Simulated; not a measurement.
`F[SiH2]O[SiH3]` + `[SiH3]`• → `F[SiH2]O[SiH2]`• + SiH₄ at 298.15 K and 1 bar (hydrogen abstraction from the Si–H bond).

Gas-phase electronic energies from the program, PBE0-D4/def2-TZVP geometries. CBS: MP2 limit from def2 TZ/QZ plus the TZ coupled-cluster correction, frozen cores. This one scheme is used for every species. Open shells (•) are unrestricted, without spin–orbit coupling. One conformer a species, not always the lowest.

| species | CCSD(T)/CBS energy (Eh) | H − E (kJ/mol) | S (J/(mol·K)) |
| --- | --- | --- | --- |
| `F[SiH2]O[SiH3]` | -756.28164 | 151.8 | 350.3 |
| `[SiH3]`• | -290.80808 | 66.0 | 217.1 |
| `F[SiH2]O[SiH2]`• | -755.62367 | 126.0 | 353.9 |
| SiH₄ | -291.46306 | 92.1 | 204.8 |

H − E and S are ideal-gas, rigid-rotor, harmonic terms from PBE0-D4/def2-TZVP, for one conformer and one mirror image of each species, with the whole ground term of open shells counted as degenerate. 1 Eh = 2625.50 kJ/mol, R = 8.31446 J/(mol·K).

**Question.** By hand: ΔE, ΔH, ΔS and ΔG.

**Answer.** ΔE = (-755.62367) + (-291.46306) − (-756.28164) − (-290.80808) = 0.00299 Eh = 7.9 kJ/mol. Δ(H − E) = 126.0 + 92.1 − 151.8 − 66.0 = 0.3, so ΔH = 8.2 kJ/mol. ΔS = 353.9 + 204.8 − 350.3 − 217.1 = -8.7 J/(mol·K). ΔG = 8.2 − 298.15 × (-8.7)/1000 = 10.8 kJ/mol.

**Question.** By hand: the equilibrium constant, and the temperature at which ΔG would vanish if ΔH and ΔS stayed fixed.

**Answer.** log₁₀ K = −ΔG/(RT ln 10) = -1.9. ΔH and −TΔS have one sign here, so there is no such temperature.

The number of gas molecules stays the same, so ΔS is small and ΔH decides. A doubt of 5 kJ/mol in ΔE shifts log₁₀ K by 0.9 here. Other conformers and mirror images would add mixing entropy, several J/(mol·K) or more a flexible species. Modes under 60 cm⁻¹, often nearly free rotors, make the harmonic entropy too high. These are equilibria of isolated gas molecules and say nothing of rates. Largest T1 diagnostic: 0.015 (customary marks: 0.02 for closed shells, 0.045 for open ones).

ΔS is within the doubt of such terms, so its sign, and with it that verdict, could turn.

Wall-clock times of runs on species here (4 to 9 atoms): PBE0-D4/def2-TZVP relaxation (4 runs), 2 to 60 s each; PBE0-D4/def2-TZVP vibrational analysis (4 runs), 9 s to 2.1 min each. They ran on 2 to 4 threads of AMD EPYC 7R13 or Arm Neoverse V1 (where recorded). Some hosts were shared, and the program was a development build.
